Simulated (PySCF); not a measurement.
[Mo(NCH)4]3+ holds Mo(III), d3, at total charge +3. The structure is a model geometry with rigid ligands and bond lengths from ionic radii, not a minimum; coordination tetrahedral, point group Td, metal–donor distances 1.99 Å.

The d shell alone is too small an active space for [Mo(NCH)4]3+ (an active orbital has only 0.69 squared overlap with the free ion's shell): its levels, fitted parameters, g values and moments show what this model gives and aren't sound predictions.

Method (PySCF 2.14, density fitting): CASSCF(3,5) with orbitals averaged over all microstates of the shell, strongly contracted NEVPT2 on the averaged canonical orbitals; basis x2c-TZVPall on the metal, x2c-SVPall elsewhere; spin-free X2C; gas phase; spin-orbit coupling by state interaction with the mean-field operator over all roots.

CASSCF energies above the lowest CASSCF root:

```
state  CASSCF / cm⁻¹
   2E              0
  4T1           1764
  2T1          11883
  2T2          13733
  4T2          15307
  2T1          16615
  4T1          22421
  2A1          23149
  2T2          24296
   2E          26698
  2T1          28108
  4A2          29404
  2T2          29981
  2T1          32339
  2A2          33682
  2T2          33897
   2E          40074
  2T1          41421
   2E          50047
  2T2          54336
```

**Question.** How does dynamic correlation (SC-NEVPT2) move these states?

**Answer.** 
```tsv
state	NEVPT2 / cm⁻¹	shift / cm⁻¹
2E	0	0
4T1	4015	+2251
2T1	12785	+902
2T2	14239	+506
4T2	18317	+3010
2T1	16485	-130
4T1	23445	+1024
2A1	24948	+1799
2T2	24188	-108
2E	27641	+943
2T1	28891	+783
4A2	33174	+3769
2T2	29183	-798
2T1	32385	+46
2A2	32670	-1012
2T2	33143	-754
2E	40203	+129
2T1	42303	+882
2E	46716	-3331
2T2	51777	-2559
```

The geometry is a model, and the complex may not exist in this form. The ground state is orbitally degenerate in this regular structure, which would distort (Jahn–Teller). NEVPT2 on the d shell alone tends to put d–d bands too high for such charged or covalently bound ions.

Timing: the PySCF run behind this (13 atoms in its input) took 28 s of wall time on one thread of Arm Neoverse V1, with a peak memory of 0.55 GiB. The host was shared with other jobs, which can slow a run.
